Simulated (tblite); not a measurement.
**Question.** Write Cartesian coordinates for `F[SiH2][Si@@H]1C[SiH2][N+]1[SiH3]` [radical] as optimised with GFN2-xTB. (Charge +1 and doublet state.)

**Answer.** 
```xyz
17
CH10FNSi4 angstrom
F     -3.580   -0.216   -0.212
Si    -2.412    0.451    0.641
Si    -0.554   -0.191   -0.764
C     -0.099   -1.980   -0.259
Si     1.413   -1.248    0.696
N      0.816    0.350    0.139
Si     1.567    1.938    0.345
H     -2.577    1.890    0.564
H     -2.389   -0.217    1.929
H     -0.692    0.367   -2.105
H     -0.833   -2.521    0.330
H      0.156   -2.617   -1.101
H      2.692   -1.524    0.064
H      1.359   -1.310    2.148
H      2.329    1.822    1.580
H      2.375    2.170   -0.848
H      0.421    2.846    0.441
```

Orientation and origin are arbitrary. Atoms count from 1 in this order. The N–Si distances run from 1.728 Å (Si3–N6, drawn single) to 1.794 Å (Si5–N6, drawn single), a spread of 0.066 Å. Si3 (silicon bonded to C, N, Si and H) has angles from 88.1° to 128.5°. The 4-membered ring Si3–C4–Si5–N6 has internal angles of 85.6° to 98.5°; it is planar, 0.01 Å rms from its mean plane, widest ring torsion 1°. N6 (nitrogen bonded to 3 Si) is planar (angles 132.7°, 128.5° and 98.5°, sum 359.7°, 0.06 Å off the plane of its three neighbours).

Bonds between heavy atoms (Å): F1–Si2 1.594, Si2–Si3 2.416, Si3–C4 1.914, C4–Si5 1.932, Si5–N6 1.794, N6–Si7 1.769, Si3–N6 1.728.

Structure optimised with GFN2-xTB, isolated species. This method treats the open shell by occupation alone, without spin polarisation.

Point group: C1 (no symmetry element, even within 0.4 Å). Its lowest GFN2-xTB frequency is 15i cm⁻¹, too small to tell a flat minimum from a shallow saddle. Torsions: F1–Si2–Si3–C4 -83°. 3 starts were optimised and ended at 0.00, 0.00 and 0.07 kcal/mol (GFN2-xTB); the lowest of these is shown.

One conformer stands for the species.

These are computed values.

Wall times with 17 atoms in the input: GFN2-xTB harmonic vibrations run, 1.6 s; GFN2-xTB geometry optimisation, 2 s. They ran on one thread of Arm Neoverse N1. Each time covers all that its run computed. The hosts were shared with other jobs, which can slow a run.
